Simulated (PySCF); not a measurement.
Compound: C₇H₁₄P (charge +1).
Atom-mapped SMILES: `[CH2:1]=[CH:2][CH2:3][P@H+:4]([CH3:5])[C:6](=[CH2:7])[CH3:8]` (hydrogens: H9, H10 on C1; H11 on C2; H12, H13 on C3; H14 on P4; H15, H16, H17 on C5; H18, H19 on C7; H20, H21, H22 on C8)

Cartesian coordinates in Å at the PBE0-D3(BJ)/def2-SVP level; atoms count from 1:
```xyz
22
C7H14P angstrom
C      3.3881   -0.2464    0.2379
C      2.4002   -0.7312   -0.5161
C      1.0230   -1.0283   -0.0020
P     -0.1808    0.2097   -0.5797
C      0.2816    1.8368    0.0293
C     -1.8679   -0.2250   -0.1390
C     -2.7354   -0.4429   -1.1368
C     -2.1813   -0.3226    1.3245
H      3.2564   -0.0417    1.3056
H      4.3786   -0.0604   -0.1843
H      2.5789   -0.9439   -1.5765
H      0.6480   -2.0075   -0.3451
H      0.9833   -1.0203    1.1000
H     -0.1133    0.2374   -1.9883
H      0.1983    1.8544    1.1260
H     -0.3884    2.5945   -0.4012
H      1.3223    2.0471   -0.2572
H     -2.4586   -0.3621   -2.1917
H     -3.7735   -0.7146   -0.9194
H     -3.2410   -0.5735    1.4673
H     -1.9877    0.6255    1.8513
H     -1.5833   -1.1055    1.8187
```

The closed-shell ground state was solved at several levels (PySCF, density fitting, gas phase, non-relativistic).

```csv
level,basis functions,total energy (Eh),HOMO (eV),LUMO (eV),gap (eV)
wB97X-D/pcSseg-1,213,-616.1080,-13.47,-3.31,10.16
PBE0/pcSseg-1,213,-615.7320,-11.63,-5.11,6.52
```

Q: What might CAM-B3LYP/def2-SVPD (276 basis functions) give for the same quantities?

A: Total energy -615.7969 Eh, HOMO -12.92 eV, LUMO -3.90 eV, gap 9.02 eV.

Q: Over all these levels, which gives the widest orbital gap and which the narrowest?

A: wB97X-D/pcSseg-1 (range-separated hybrid) has the widest, 10.16 eV, and PBE0/pcSseg-1 (global hybrid, 25 % exact exchange) the narrowest, 6.52 eV. The two share the basis. From the narrowest to the widest the HOMO moves by -1.84 eV and the LUMO by +1.80 eV.

One conformer stands for the species.

wB97X-D is run here without its empirical dispersion term; that term would change no orbital, density or response property at a fixed geometry.

Wall-clock times with 22 atoms in the input: wB97X-D/pcSseg-1 NMR shielding, 25 s; PBE0/pcSseg-1 NMR shielding, 26 s; TDDFT CAM-B3LYP/def2-SVPD, 3.7 min. They ran on one thread of AMD EPYC 9R45. The times give a sense of scale, and aren't a controlled comparison. The hosts were shared with other jobs.
